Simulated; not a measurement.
Reaction (formal exchange of groups at a C–B bond): `O=CB[SiH2]F` + `F[SiH2][SiH3]` → `O=C[SiH](F)[SiH3]` + `B[SiH2]F`

Calculated with an electronic-structure code (gas phase, PBE0-D4/def2-TZVP geometries, no zero-point term in ΔE). CCSD(T)/CBS adds triple-zeta CCSD(T) − MP2 to the extrapolated MP2 energy (def2 sets, frozen cores). DFT in def2-TZVPP. B3LYP here is the variant with VWN-RPA as its local correlation; programs differ in this. Each species was taken in one conformer, which may not be the lowest. Close contacts that the SMILES don't draw, and that count in the energies: B···O 1.95 Å in `O=CB[SiH2]F`.

```tsv
level	ΔE (kJ/mol)	difference from CCSD(T)/CBS
PBE-D4	35.9	14.8
r2SCAN-D4	32.7	11.6
PBE0-D4	26.9	5.8
B3LYP-D4	20.7	-0.4
ωB97X-V	20.2	-0.9
ωB97M-V	22.3	1.2
B2PLYP	23.6	2.5
PBE	36.3	15.2
r2SCAN	32.9	11.8
PBE0	27.3	6.2
B3LYP	21.3	0.2
HF/def2-TZVPP	-5.3	-26.4
MP2/def2-TZVPP	26.1	5.0
SCS-MP2/def2-TZVPP	19.6	-1.5
CCSD/def2-TZVPP	15.8	-5.3
CCSD(T)/def2-TZVPP	22.1	1.0
HF/def2-QZVPP	-5.5	-26.6
MP2/def2-QZVPP	25.4	4.3
SCS-MP2/def2-QZVPP	18.9	-2.2
HF/CBS(def2)	-5.5	-26.6
MP2/CBS(def2)	25.0	3.9
CCSD/CBS(def2)	14.8	-6.3
CCSD(T)/CBS	21.1	0
```

Largest T1 diagnostic among the species: 0.019.

From PBE to PBE0 (25 % exact exchange), in def2-TZVPP and without D4, ΔE moves by −9.0 kJ/mol. In def2-TZVPP, CCSD(T) changes the Hartree–Fock value by +27.5 kJ/mol (the triples alone add +6.3 kJ/mol) and MP2 changes it by +31.4 kJ/mol.

CCSD(T)/CBS has its own doubt, a few kJ/mol and more with outer-core shells, so smaller differences from it don't rank the levels.

Wall times of runs on species here (7 to 10 atoms): PBE-D4/def2-TZVPP single point (4 runs), 1.1 to 3.9 s each on 2 to 4 threads; B3LYP-D4/def2-TZVPP single point (4 runs), 1.6 to 6.5 s each on 2 to 4 threads; MP2/def2-QZVPP single point (4 runs), 6.5 to 34 s each on 2 to 4 threads; PBE0-D4/def2-TZVP vibrational analysis (3 runs), 31 s to 3.3 min each on 2 threads. They ran on Arm Neoverse V1 or Intel Xeon Platinum 8488C (where recorded). Some hosts were shared, and the program was a development build.
